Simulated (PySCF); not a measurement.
PySCF input (CCSD(T)/cc-pVDZ):

```python
from pyscf import gto, scf, mp, cc as ccmod

mol = gto.M(
    atom='''
    B     0.03154051    0.00000000   -0.86289106
    N    -0.04724772    0.00000000    0.41798935
    H     0.17303150    0.00000000    1.38852984
    ''',
    basis='cc-pvdz',
    charge=-1,
    spin=0,
    verbose=4,
)

mf = scf.RHF(mol)
mf.conv_tol = 1e-10
mf.max_cycle = 100
mf.kernel()
mp2 = mp.MP2(mf, frozen=2).run()
cc = ccmod.CCSD(mf, frozen=2)
cc.max_cycle = 100
cc.kernel()
et = cc.ccsd_t()
print(f'E(CCSD(T)) = {cc.e_tot + et:.9f}')
```

Output:

```
PySCF version 2.14.0

[INPUT] verbose = 4
[INPUT] num. atoms = 3
[INPUT] num. electrons = 14
[INPUT] charge = -1
[INPUT] spin (= nelec alpha-beta = 2S) = 0
[INPUT] symmetry False subgroup None
[INPUT] Mole.unit = angstrom
[INPUT] Symbol           X                Y                Z      unit          X                Y                Z       unit  Magmom
[INPUT]  1 B      0.031540510000   0.000000000000  -0.862891060000 AA    0.059602925729   0.000000000000  -1.630627778736 Bohr   0.0
[INPUT]  2 N     -0.047247720000   0.000000000000   0.417989350000 AA   -0.089285250810   0.000000000000   0.789885394485 Bohr   0.0
[INPUT]  3 H      0.173031500000   0.000000000000   1.388529840000 AA    0.326982145923   0.000000000000   2.623941113386 Bohr   0.0

nuclear repulsion = 19.3273743876563
number of shells = 13
number of NR pGTOs = 59
number of NR cGTOs = 33
basis = cc-pvdz
ecp = {}

******** <class 'pyscf.scf.hf.RHF'> ********
method = RHF
initial guess = minao
damping factor = 0
level_shift factor = 0
DIIS = <class 'pyscf.scf.diis.CDIIS'>
diis_start_cycle = 1
diis_space = 8
diis_damp = 0
SCF conv_tol = 1e-10
SCF conv_tol_grad = None
SCF max_cycles = 100
direct_scf = True
direct_scf_tol = 1e-13
Set gradient conv threshold to 1e-05
Initial guess from minao.
init E= -79.702313828845
  HOMO = -0.226835994053213  LUMO = 0.106118755550557  gap/eV = 9.06016
cycle= 1 E= -79.5992436948917  delta_E= 0.103  |g|= 0.436  |ddm|= 1.61
  HOMO = -0.0268031112387712  LUMO = 0.429139543644438  gap/eV = 12.40683
cycle= 2 E= -79.6379431768743  delta_E= -0.0387  |g|= 0.275  |ddm|= 0.609
  HOMO = -0.0456111454234973  LUMO = 0.40375071156194  gap/eV = 12.22776
cycle= 3 E= -79.6548349638411  delta_E= -0.0169  |g|= 0.0421  |ddm|= 0.186
  HOMO = -0.05849649769076  LUMO = 0.406706757175711  gap/eV = 12.65883
cycle= 4 E= -79.6555589518425  delta_E= -0.000724  |g|= 0.0116  |ddm|= 0.0809
  HOMO = -0.0545211368377529  LUMO = 0.404080315073398  gap/eV = 12.47918
cycle= 5 E= -79.6556278166951  delta_E= -6.89e-05  |g|= 0.00208  |ddm|= 0.0284
  HOMO = -0.0540881897539673  LUMO = 0.403948345806667  gap/eV = 12.46381
cycle= 6 E= -79.6556311151712  delta_E= -3.3e-06  |g|= 0.00048  |ddm|= 0.00781
  HOMO = -0.0541436503153876  LUMO = 0.403987317693229  gap/eV = 12.46638
cycle= 7 E= -79.6556313110891  delta_E= -1.96e-07  |g|= 0.000113  |ddm|= 0.00172
  HOMO = -0.0541443072972934  LUMO = 0.403983098322066  gap/eV = 12.46628
cycle= 8 E= -79.6556313278824  delta_E= -1.68e-08  |g|= 3.9e-05  |ddm|= 0.00036
  HOMO = -0.0541470015557004  LUMO = 0.403984486530484  gap/eV = 12.46639
cycle= 9 E= -79.655631330239  delta_E= -2.36e-09  |g|= 1.28e-05  |ddm|= 0.000119
  HOMO = -0.0541469394717375  LUMO = 0.403984331635963  gap/eV = 12.46639
cycle= 10 E= -79.6556313304741  delta_E= -2.35e-10  |g|= 3.35e-06  |ddm|= 4.09e-05
  HOMO = -0.0541467587369873  LUMO = 0.403984245931474  gap/eV = 12.46638
cycle= 11 E= -79.6556313304872  delta_E= -1.31e-11  |g|= 7.82e-07  |ddm|= 1.12e-05
  HOMO = -0.0541466709265084  LUMO = 0.403984191249771  gap/eV = 12.46638
Extra cycle  E= -79.6556313304876  delta_E= -4.12e-13  |g|= 3.98e-07  |ddm|= 1.44e-06
converged SCF energy = -79.6556313304876

******** <class 'pyscf.mp.mp2.RMP2'> ********
nocc = 5, nmo = 31
frozen orbitals 2
E(RMP2) = -79.9035253351653  E_corr = -0.247894004677692
E(SCS-RMP2) = -79.8990869612409  E_corr = -0.243455630753299
E_corr(same-spin) = -0.0623275094537671
E_corr(oppo-spin) = -0.185566495223925

******** <class 'pyscf.cc.ccsd.CCSD'> ********
CC2 = 0
CCSD nocc = 5, nmo = 31
frozen orbitals 2
max_cycle = 100
direct = 0
conv_tol = 1e-07
conv_tol_normt = 1e-05
diis_space = 6
diis_start_cycle = 0
diis_start_energy_diff = 1e+09
Init t2, MP2 energy = -79.9035253342954  E_corr(MP2) -0.247894003807852
Init E_corr(CCSD) = -0.247894003807949
cycle = 1  E_corr(CCSD) = -0.252786788632121  dE = -0.00489278482  norm(t1,t2) = 0.0575922
cycle = 2  E_corr(CCSD) = -0.261215737407977  dE = -0.00842894878  norm(t1,t2) = 0.020232
cycle = 3  E_corr(CCSD) = -0.262056139433079  dE = -0.000840402025  norm(t1,t2) = 0.0102089
cycle = 4  E_corr(CCSD) = -0.263634433875917  dE = -0.00157829444  norm(t1,t2) = 0.0046082
cycle = 5  E_corr(CCSD) = -0.263629540321016  dE = 4.8935549e-06  norm(t1,t2) = 0.00125905
cycle = 6  E_corr(CCSD) = -0.263567100805958  dE = 6.24395151e-05  norm(t1,t2) = 0.00044946
cycle = 7  E_corr(CCSD) = -0.263586926842331  dE = -1.98260364e-05  norm(t1,t2) = 0.000166569
cycle = 8  E_corr(CCSD) = -0.263585804948295  dE = 1.12189404e-06  norm(t1,t2) = 4.29567e-05
cycle = 9  E_corr(CCSD) = -0.263584522944478  dE = 1.28200382e-06  norm(t1,t2) = 1.38142e-05
cycle = 10  E_corr(CCSD) = -0.263584433640353  dE = 8.93041247e-08  norm(t1,t2) = 5.72241e-06
CCSD converged
E(CCSD) = -79.91921576412793  E_corr = -0.2635844336403529
CCSD(T) correction = -0.0101123028313229
E(CCSD(T)) = -79.929328067
```
